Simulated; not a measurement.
All-electron atom: neutral moscovium in [Rn] 5f14 6d10 7s2 7p3 (a chosen configuration; the ground configuration is not known).

All-electron calculation, Dirac Kohn-Sham, PBEsol, spin-unpolarised, spherical densities, finite nucleus; open shells are shared between the two j in proportion to 2j + 1; Fermi nuclear charge, rms radius 6.1 fm (estimated from 0.836 A^(1/3) + 0.57 fm). Program: a radial shooting solver on a logarithmic mesh with Libxc functionals.

Energy parts (Ry):
| part | energy |
|---|---|
| total | -101936.5406 |
| kinetic | 150251.3602 |
| electron-nucleus | -286676.1579 |
| Hartree | 35951.1827 |
| exchange-correlation | -1462.9256 |

Orbitals (lengths in bohr, moments of r in powers of bohr; r(90%) holds 90 % of the orbital's charge):
1s1/2: occ. 2; eigenvalue (Ry) -15128.21; r(90%) 0.0179
2s1/2: occ. 2; eigenvalue (Ry) -3115.336; r(90%) 0.0621
2p1/2: occ. 2; eigenvalue (Ry) -3046.340; r(90%) 0.0519
2p3/2: occ. 4; eigenvalue (Ry) -2117.203; r(90%) 0.0706
3s1/2: occ. 2; eigenvalue (Ry) -840.2226; r(90%) 0.152
3p1/2: occ. 2; eigenvalue (Ry) -804.2068; r(90%) 0.144
3p3/2: occ. 4; eigenvalue (Ry) -578.5151; r(90%) 0.178
3d3/2: occ. 4; eigenvalue (Ry) -519.8914; r(90%) 0.157
3d5/2: occ. 6; eigenvalue (Ry) -482.7191; r(90%) 0.166
4s1/2: occ. 2; eigenvalue (Ry) -243.4482; r(90%) 0.314
4p1/2: occ. 2; eigenvalue (Ry) -225.2929; r(90%) 0.310
4p3/2: occ. 4; eigenvalue (Ry) -160.4144; r(90%) 0.373
4d3/2: occ. 4; eigenvalue (Ry) -131.7286; r(90%) 0.368
4d5/2: occ. 6; eigenvalue (Ry) -121.5774; r(90%) 0.384
4f5/2: occ. 6; eigenvalue (Ry) -84.00267; r(90%) 0.365
4f7/2: occ. 8; eigenvalue (Ry) -80.98916; r(90%) 0.372
5s1/2: occ. 2; eigenvalue (Ry) -65.07911; r(90%) 0.605
5p1/2: occ. 2; eigenvalue (Ry) -56.76451; r(90%) 0.617
5p3/2: occ. 4; eigenvalue (Ry) -37.79777; r(90%) 0.739
5d3/2: occ. 4; eigenvalue (Ry) -25.57732; r(90%) 0.790
5d5/2: occ. 6; eigenvalue (Ry) -22.94659; r(90%) 0.825
6s1/2: occ. 2; eigenvalue (Ry) -12.80797; r(90%) 1.21
6p1/2: occ. 2; eigenvalue (Ry) -9.67609; r(90%) 1.29
5f5/2: occ. 6; eigenvalue (Ry) -8.40210; r(90%) 0.973
5f7/2: occ. 8; eigenvalue (Ry) -7.81847; r(90%) 0.996
6p3/2: occ. 4; eigenvalue (Ry) -5.44832; r(90%) 1.61
6d3/2: occ. 4; eigenvalue (Ry) -1.78347; r(90%) 2.09
6d5/2: occ. 6; eigenvalue (Ry) -1.42024; r(90%) 2.26
7s1/2: occ. 2; eigenvalue (Ry) -1.33179; r(90%) 2.98
7p1/2: occ. 1; eigenvalue (Ry) -0.62977; r(90%) 3.71
7p3/2: occ. 2; eigenvalue (Ry) -0.24433; r(90%) 5.48

The highest occupied level is 7p3/2 at -3.324 eV. Summed over all electrons, <r^2> = 96.52 bohr^2, which gives a Langevin (diamagnetic) susceptibility term of -76.4 x 10^-6 cm^3/mol.

The calculation behind this took 0.31 s of wall time on one thread (processor not recorded).
